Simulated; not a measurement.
C2H6ClGa, charge +2, triplet, at a GFN2-xTB geometry of the parent state (such geometries of metal compounds can be far from the true shape) (a state made from the parent by changing its charge; the spin is typed, not shown lowest); the program with PBE/def2-SV(P).

Here is a job for the program.
Input:
```yaml
crystal:
  periodic: [false, false, false]
  atoms:
    - {symbol: Ga, position_ang: [-0.11318702, 0.04469571, -0.08248336]}
    - {symbol: C, position_ang: [-1.92172568, -0.98294550, -0.55503717]}
    - {symbol: H, position_ang: [-1.85733445, -1.24248750, -1.61332384]}
    - {symbol: H, position_ang: [-2.74321140, -0.29652337, -0.34397420]}
    - {symbol: H, position_ang: [-1.91352618, -1.85857301, 0.09676954]}
    - {symbol: C, position_ang: [-0.37592146, 1.89024885, -1.11933910]}
    - {symbol: H, position_ang: [-0.66734654, 1.64329702, -2.14141930]}
    - {symbol: H, position_ang: [0.59865420, 2.37779450, -1.05496299]}
    - {symbol: H, position_ang: [-1.15677370, 2.43270961, -0.58316277]}
    - {symbol: Cl, position_ang: [1.47260108, -0.58150613, 1.07313619]}
basis:
  gaussian:
    orbitals: def2-SV_P_.json
hamiltonian:
  xc: pbe
total_charge: 2
magnetization: {spin_polarized: true, initial_magnetization: 2}
```
The basis file holds def2-SV(P) in the JSON format of the Basis Set Exchange.

**Question.** Predict the main parts of the log of this run.

**Answer.** 
```
Functional definition: PBE
1166 factors; their error is unknown
mean field evaluation 1: about -66975.3852 eV, gradient 8.3e1 eV
mean field evaluation 2: about -66615.4289 eV, gradient 2.0e2 eV
mean field evaluation 4: about -67015.7010 eV, gradient 2.2e1 eV
mean field evaluation 8: about -67018.7389 eV, gradient 8.6e0 eV
mean field evaluation 16: about -67019.5889 eV, gradient 9.1e-2 eV
mean field evaluation 32: about -67019.6564 eV, gradient 3.2e-5 eV
mean field evaluation 64: about -67017.6081 eV, gradient 3.3e0 eV
mean field evaluation 96: about -67019.1866 eV, gradient 4.2e0 eV
mean field evaluation 128: about -67019.4020 eV, gradient 1.6e-3 eV
mean field evaluation 160: about -67019.4012 eV, gradient 1.2e-1 eV
mean field evaluation 192: about -67015.3684 eV, gradient 1.6e1 eV
mean field evaluation 224: about -67019.6545 eV, gradient 4.9e-2 eV
mean field -67019.65641754 eV, -2462.9269457900 hartree, gradient 7.0e-6 eV, S^2 2.006789; 11 other end points of the search recorded, 0 dependent functions left out
reference -67019.65645259 eV, -2462.9269470779 hartree; 33, 31 occupied and 57, 59 virtual orbitals, 1166 factors
Total energy: -67019.65645259 eV, -2462.9269470779 hartree
```
